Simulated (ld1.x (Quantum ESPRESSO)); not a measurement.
## palladium (Pd): TM pseudisation with PBE, scalar-relativistic reference atom.

ld1.x (Quantum ESPRESSO) 7.5 input, shortened:

```
&input
   title='Pd', zed=46., rel=1, dft='PBE', iswitch=3,
   config='[Kr] 4d9 5s1 5p0'
 /
 &inputp
   pseudotype=2, tm=.true., lloc=2,
   nlcc=.false.
 /
3
4S  1  0   2.00   0.00  1.20  1.20  0.0
4P  2  1   6.00   0.00  1.35  1.35  0.0
4D  3  2   9.00   0.00  0.35  0.35  0.0
 &test
   configts(1)='4s2 4p6 4d9 5s1 5p0'
 /
```

Occupied shells without a wave of their own: 5s. They enter only through the test configuration that unscreens the potential.

All-electron outer shells of the reference configuration (PBE, scalar-relativistic, ld1.x):

| shell | level (eV) | outermost node (bohr) | outermost maximum (bohr) |
| --- | --- | --- | --- |
| 3p | -519.61 | 0.15 | 0.34 |
| 3d | -329.06 | – | 0.28 |
| 4s | -88.72 | 0.45 | 0.85 |
| 4p | -54.47 | 0.46 | 0.91 |
| 4d | -6.69 | 0.45 | 1.09 |
| 5s | -4.35 | 1.15 | 2.58 |
| 5p | -0.79 | 1.30 | 3.89 |

Does this generation succeed?

No. ld1.x (Quantum ESPRESSO) 7.5 stopped with "run_pseudo: Errors in PS-KS equation": the pseudo-atom solver did not find the valence states with the expected number of nodes, which is the usual sign of a ghost state. The 4d radius of 0.35 bohr lies inside the outermost node of the all-electron wave at 0.45 bohr. Before that it printed "Warning: n=3, l=2 expected 0 nodes, found 1".

Run time: the calculation behind this lasted 0.55 s of wall time on one thread (processor not recorded).
